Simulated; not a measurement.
Consider the ligand exchange at the Si–C bond: `[SiH3]C([SiH3])(Cl)Cl` + `C=NC=N` → `C=N/C=N/[SiH3]` + `[SiH3]C(Cl)Cl`.

Isolated molecules relaxed with PBE0-D4/def2-TZVP; ΔE leaves out vibrations. CBS: MP2 limit from def2 TZ/QZ plus the TZ coupled-cluster correction, frozen cores. Functionals use def2-TZVPP. B3LYP here is the variant with VWN-RPA as its local correlation; programs differ in this. One conformer a species, not always the lowest.

`[SiH3]C([SiH3])(Cl)Cl`:

Cartesian coordinates in Å:
```
Si 0.330 0.345 1.571
C 0.282 0.534 -0.316
Si -0.596 -0.851 -1.271
Cl -0.569 2.066 -0.684
Cl 1.975 0.599 -0.896
H 1.049 1.510 2.136
H -1.068 0.291 2.066
H 1.034 -0.921 1.891
H 0.099 -2.128 -0.978
H -0.533 -0.531 -2.716
H -2.003 -0.916 -0.802
```

`C=NC=N`:

Z-matrix (Å, degrees):
```
C
N 1 1.265
H 1 1.098 2 123.1
H 1 1.088 2 119.4 3 180.0
C 2 1.407 1 116.1 3 0.0
N 5 1.259 2 123.9 1 180.0
H 5 1.098 2 116.8 1 -0.0
H 6 1.022 5 109.2 2 -0.0
```

`C=N/C=N/[SiH3]`:

Cartesian coordinates in Å:
```
C -1.189 0.847 -2.007
N -0.139 1.248 -1.437
C 0.447 0.455 -0.455
N -0.178 0.024 0.552
Si 0.564 -0.866 1.842
H -1.637 -0.130 -1.799
H -1.677 1.492 -2.736
H 1.524 0.313 -0.632
H 2.019 -1.107 1.601
H 0.400 -0.107 3.107
H -0.134 -2.171 1.965
```

`[SiH3]C(Cl)Cl`:

```xyz
8

Si    0.857    0.345    0.327
C    -0.734   -0.359   -0.430
Cl   -1.949    0.931   -0.554
Cl   -1.313   -1.710    0.568
H     1.866   -0.742    0.384
H     1.339    1.447   -0.543
H     0.531    0.841    1.682
H    -0.597   -0.753   -1.435
```

```csv
level,ΔE (kcal/mol),difference from CCSD(T)/CBS
PBE-D4,-8.9,0.4
r2SCAN-D4,-10.4,-1.1
PBE0-D4,-9.5,-0.2
B3LYP-D4,-10.6,-1.3
ωB97X-V,-10.6,-1.3
B2PLYP,-11.7,-2.4
PBE,-10.2,-0.9
HF/def2-TZVPP,-15.1,-5.8
SCS-MP2/def2-TZVPP,-10.5,-1.2
SCS-MP2/def2-QZVPP,-10.7,-1.4
CCSD(T)/CBS,-9.3,0
```

Largest T1 diagnostic among the species: 0.015.

In def2-TZVPP, CCSD(T) changes the Hartree–Fock value by +5.9 kcal/mol (the triples alone add +1.0 kcal/mol) and MP2 changes it by +5.4 kcal/mol. The D4 term adds +2.2 kcal/mol with B3LYP and +1.2 kcal/mol with PBE0; it sums over pairs of atoms, weighted by their polarisabilities, and B3LYP, whose exchange is more repulsive, gets the larger term.

CCSD(T)/CBS has its own doubt, a few kJ/mol and more with outer-core shells, so smaller differences from it don't rank the levels.

Wall times of runs on species here (8 to 11 atoms): PBE0-D4/def2-TZVPP single point (4 runs), 2.5 to 5.5 s each; r2SCAN-D4/def2-TZVPP single point (4 runs), 3.7 to 7 s each; B3LYP-D4/def2-TZVPP single point (4 runs), 2.9 to 8 s each; MP2/def2-QZVPP single point (4 runs), 15 to 32 s each; PBE0-D4/def2-TZVP relaxation (4 runs), 19 to 39 s each; CCSD(T)/def2-TZVPP single point (4 runs), 31 s to 4 min each. They ran on 2 to 4 threads of Arm Neoverse V1 or Intel Xeon 6975P-C (where recorded). Some hosts were shared, and the program was a development build.
